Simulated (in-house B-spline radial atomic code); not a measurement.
Radial electron density of neutral bohrium, [Rn] 5f14 6d5 7s2. Method: scalar-relativistic (X2C) B97-1, spin-polarised, spherical fractional occupations, Fermi nucleus of rms radius 5.97332 fm. Calculated with an all-electron radial atomic-structure program (B-spline basis).

One-electron X2C: radii and densities carry no picture-change correction, so inner-shell <1/r> comes out high (for 1s by about 2 % at Z = 33, 5 % at 54, 10 % at 75, 30 % at 118) and <r> low.

Columns: r (bohr), 4πr²n(r) (electrons per bohr), bar.

```
0.000187    17.91 ####
0.000236    23.19 #####
0.000298    29.61 ######
0.000376    37.34 #######
0.000475    46.68 #########
  0.0006    57.79 ###########
0.000757    70.76 ##############
0.000956    85.77 #################
 0.00121    102.8 ####################
 0.00152    120.6 ########################
 0.00192    139.5 ############################
 0.00243    157.7 ###############################
 0.00307      173 ##################################
 0.00387    183.1 ####################################
 0.00489    185.9 #####################################
 0.00618    179.9 ####################################
  0.0078    166.4 #################################
 0.00985    150.2 ##############################
  0.0124    140.1 ############################
  0.0157    145.4 #############################
  0.0198    169.3 ##################################
   0.025    202.3 ########################################
  0.0316    221.5 ############################################
  0.0399    209.8 ##########################################
  0.0504    180.7 ####################################
  0.0636    174.4 ###################################
  0.0803    203.1 ########################################
   0.101    217.1 ###########################################
   0.128    178.6 ###################################
   0.162    144.5 #############################
   0.204    160.6 ################################
   0.258    158.2 ###############################
   0.325    103.2 ####################
   0.411    65.94 #############
   0.519    65.63 #############
   0.655    57.34 ###########
   0.827    38.46 ########
    1.04    24.42 #####
    1.32    14.67 ###
    1.66     8.21 ##
     2.1    4.501 #
    2.65    2.542 #
    3.35    1.257 
    4.23   0.4768 
    5.34   0.1265 
    6.74  0.02115 
    8.51 0.001999 
    10.7 0.0001031
```

On this grid the curve has 4 maxima, near 0.00489, 0.0316, 0.101, 0.204 bohr.

The 7s up radial function P(r) = rR(r), positive near the nucleus:

```csv
r (bohr),P
0.000187,0.02735
0.000298,0.03509
0.000475,0.04389
0.000757,0.05364
0.00121,0.06373
0.00192,0.07221
0.00307,0.07576
0.00489,0.06808
0.0078,0.04105
0.0124,-0.009363
0.0198,-0.0691
0.0316,-0.08351
0.0504,0.00841
0.0803,0.1186
0.128,-0.004533
0.204,-0.1585
0.325,0.1367
0.519,0.09154
0.827,-0.3415
1.32,0.07172
2.1,0.6545
3.35,0.5379
5.34,0.1684
8.51,0.01743
```

The calculation behind this needed 0.62 s of wall time on one thread (processor not recorded).
